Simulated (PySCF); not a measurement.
In(SMe2)Me3, C5H15InS.
SMILES: `C[S](C)->[In]([CH3])([CH3])[CH3]`

The closed-shell ground state was solved at several levels (PySCF, density fitting, gas phase). Isolated species at its PBE0-D3(BJ)/def2-SVP geometry, gas phase. Atoms past krypton carry effective core potentials; spin–orbit coupling is left out.

| level | basis functions | total energy (Eh) | HOMO (eV) | LUMO (eV) | gap (eV) | dipole (D) |
| --- | --- | --- | --- | --- | --- | --- |
| PBE0/def2-SVPD | 279 | -787.2252 | -6.61 | -0.03 | 6.58 | 3.44 |
| KT2/pcSseg-1 (def2-TZVP on In) | 234 | -795.5522 | -5.47 | -0.73 | 4.74 | 3.41 |

Task: Estimate the row for PBE0/pcSseg-1 (def2-TZVP on In), a basis of 234 functions; the other rows only guide the guess.

Result: Total energy -787.4420 Eh, HOMO -6.55 eV, LUMO 0.33 eV, gap 6.88 eV, dipole 3.43 D.

Task: Over all these levels, which gives the widest orbital gap and which the narrowest?

Result: PBE0/pcSseg-1 (def2-TZVP on In) (global hybrid, 25 % exact exchange) has the widest, 6.88 eV, and KT2/pcSseg-1 (def2-TZVP on In) (GGA) the narrowest, 4.74 eV. The two share the basis. From the narrowest to the widest the HOMO moves by -1.08 eV and the LUMO by +1.06 eV.

Task: How far do the dipole and the HOMO energy spread over the levels?

Result: The dipole runs from 3.41 to 3.44 D (mean 3.43 D) and the HOMO from -6.61 to -5.47 eV.

Wall time of the runs with 22 atoms in the input: PBE0/pcSseg-1 In:def2-TZVP NMR shielding, 96 s; KT2/pcSseg-1 In:def2-TZVP NMR shielding, 1.8 min; TDDFT PBE0/def2-SVPD, 2 min. They ran on one thread of Intel Xeon Platinum 8259CL. This isn't a like-for-like benchmark. The hosts were shared with other jobs, which can slow a run.
